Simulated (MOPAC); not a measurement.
MOPAC input (PM3):

```
PM3 FORCE THERMO(298,298) PRECISE LET UHF MS=0.5 GEO-OK AUX(PRECISION=9) THREADS=1
HTe

Te    0.00000000 1    0.00000000 1   -0.02860450 1
H     0.00000000 1    0.00000000 1    1.63026837 1
```

Output:

```
 *******************************************************************************
 **                                                                           **
 **                              MOPAC v23.2.5                                **
 **                                                                           **
 *******************************************************************************
 ** MOPAC's Digital Object Identifier: https://doi.org/10.5281/zenodo.6511958 **
 **                                                                           **
 ** Please cite the open-source release paper for use of this MOPAC version:  **
 ** J. E. Moussa and J. J. P. Stewart (2026)                                  **
 ** MOPAC: An open-source semiempirical molecular orbital program             **
 ** J. Open Source Softw., 11(119), 8025, https://doi.org/10.21105/joss.08025 **
 *******************************************************************************

                              PM3 CALCULATION RESULTS

 *******************************************************************************
 *  PM3        - The PM3 Hamiltonian to be used
 *  GEO-OK     - OVERRIDE INTERATOMIC DISTANCE AND OTHER SAFETY CHECKS
 *  UHF        - UNRESTRICTED HARTREE-FOCK CALCULATION
 *  MS=        - IN MECI, MAGNETIC COMPONENT OF SPIN =  0.5
 *  LET        - OVERRIDE SOME SAFETY CHECKS
 *  PRECISE    - TIGHTER CRITERIA TO BE USED
 *  FORCE      - FORCE CALCULATION SPECIFIED
 *  AUX        - OUTPUT AUXILIARY INFORMATION
 *  THERMO     - THERMODYNAMIC QUANTITIES TO BE CALCULATED
 *******************************************************************************
PM3 FORCE THERMO(298,298) PRECISE LET UHF MS=0.5 GEO-OK AUX(PRECISION=9) THREADS=1
 HTe

   ATOM   CHEMICAL          X               Y               Z
  NUMBER   SYMBOL      (ANGSTROMS)     (ANGSTROMS)     (ANGSTROMS)

     1      Te          0.00000000  *   0.00000000  *  -0.02860450  *
     2       H          0.00000000  *   0.00000000  *   1.63026837  *

          CARTESIAN COORDINATES

    NO.       ATOM           X           Y           Z

     1        Te          0.0000      0.0000     -0.0286
     2         H          0.0000      0.0000      1.6303

  H: (PM3): J. J. P. STEWART, J. COMP. CHEM. 10, 209 (1989).
 Te: (PM3): J. J. P. STEWART, J. COMP. CHEM. 12, 320-341 (1991).

           Empirical Formula: H Te  =     2 atoms

      MOLECULAR POINT GROUP   :   C*v

          UHF CALCULATION, NO. OF ALPHA ELECTRONS =    4
                           NO. OF BETA  ELECTRONS =    3

          HEAT OF FORMATION =      29.707356 KCALS/MOLE

          CARTESIAN COORDINATE DERIVATIVES

   NUMBER  ATOM         X            Y            Z

     1      Te      0.019405     0.000000     0.000000
     2       H     -0.019405     0.000000     0.000000

 DIPOLE           X         Y         Z       TOTAL
 POINT-CHG.    -1.428     0.000     0.000     1.428
 HYBRID         0.402     0.000     0.000     0.402
 SUM           -1.026     0.000     0.000     1.026

          GRADIENT NORM =   0.02744

          MOLECULAR WEIGHT =  128.61

          ROTATIONAL CONSTANTS IN CM(-1)

          A =    0.00000000   B =    6.12589875   C =    6.12589875

           PRINCIPAL MOMENTS OF INERTIA IN UNITS OF 10**(-40)*GRAM-CM**2

          A =        0.0000   B =        4.5696   C =        4.5696

          ORIENTATION OF MOLECULE IN FORCE CALCULATION

    NO.       ATOM         X         Y         Z

     1         Te      -0.0130    0.0000    0.0000
     2          H       1.6459    0.0000   -0.0000

    FIRST DERIVATIVES WILL BE USED IN THE CALCULATION OF SECOND DERIVATIVES

    FOR POINT-GROUP C*v  THERE ARE  84 UNIQUE SYMMETRY FUNCTIONS.

(To convert to Hartree/Bohr^2, multiply by (10^(-21) x N x a0^2)/(4.184 x 627.51) =  0.0642)

           FORCE MATRIX IN MILLIDYNES/ANGSTROM

                 Te  1       H  2
 ------------------------------
    Te    1   2.589212
     H    2   2.589205   2.589198

          HEAT OF FORMATION =      29.707356 KCALS/MOLE

          ZERO POINT ENERGY       2.997 KCAL/MOL

           NORMAL COORDINATE ANALYSIS (Total motion = 1 Angstrom)

   Root No.       1

                 1 Sig

                2096.3

           1   -0.0078
           2    0.0000
           3    0.0000
           4    0.9922
           5   -0.0000
           6   -0.0000

           MASS-WEIGHTED COORDINATE ANALYSIS (NORMAL COORDINATES)

   Root No.       1

                 1 Sig

                2096.3

           1   -0.0885
           2    0.0000
           3    0.0000
           4    0.9961
           5   -0.0000
           6   -0.0000

          DESCRIPTION OF VIBRATIONS

 VIBRATION          1    1Sig        ATOM PAIR     ENERGY CONTRIBUTION    RADIAL
 FREQUENCY          2096.32         Te1 -- H 2        +100.0% (100.0%)    100.0%
 TRANSITION DIPOLE   0.5204
 TRAVEL (Ang.)       0.1793
 REDUCED MASS        1.0000
 EFFECTIVE MASS      1.1764
 FORCE CONSTANT      2.5892

      SYMMETRY NUMBER FOR POINT-GROUP C*v =  1

          SYSTEM IS A GROUND STATE

 HTe

          MOLECULE IS LINEAR

          THERE ARE  1 GENUINE VIBRATIONS IN THIS SYSTEM
          THIS THERMODYNAMICS CALCULATION IS LIMITED TO
          MOLECULES WHICH HAVE NO INTERNAL ROTATIONS

                    CALCULATED THERMODYNAMIC PROPERTIES
                                          *
   TEMP. (K)   PARTITION FUNCTION   H.O.F.    ENTHALPY  HEAT CAPACITY ENTROPY
                                   KCAL/MOL   CAL/MOLE    CAL/K/MOL  CAL/K/MOL

 298.00  VIB.     0.1000D+01                     0.2410     0.0082     0.0009
         ROT.     0.3381D+02                   592.1869     1.9872     8.9837
         INT.     0.3381D+02                   592.4279     1.9954     8.9846
         TRA.     0.1410D+28                  1480.4672     4.9680    40.4657
         TOT.                       29.707    2072.8951     6.9634    49.4503

   *: NOTE: HEATS OF FORMATION ARE RELATIVE TO THE
            ELEMENTS IN THEIR STANDARD STATE AT 298K
              (=  Standard Enthalpy of Formation).

            Hvib:  Zero-point energy is not included.
                   frequencies of less than zero cm-1 are not included.
            Hrot = (3/2)RT
            Htra = (3/2)RT + pV = (5/2)RT

            Heat capacity is Cp, not Cv

          For more information, see: HTTP://OpenMOPAC.net/Manual/thermochemistry.html

           FORCE CONSTANT IN CARTESIAN COORDINATES (Millidynes/A)

    ATOM   CHEMICAL       X               Y               Z
   NUMBER   SYMBOL  FORCE CONSTANT  FORCE CONSTANT  FORCE CONSTANT

      1      Te        2.589205        0.000854        0.000854
      2       H        2.589205        0.000853        0.000853

 **********************
 *                    *
 * JOB ENDED NORMALLY *
 *                    *
 **********************

 == MOPAC DONE ==
```
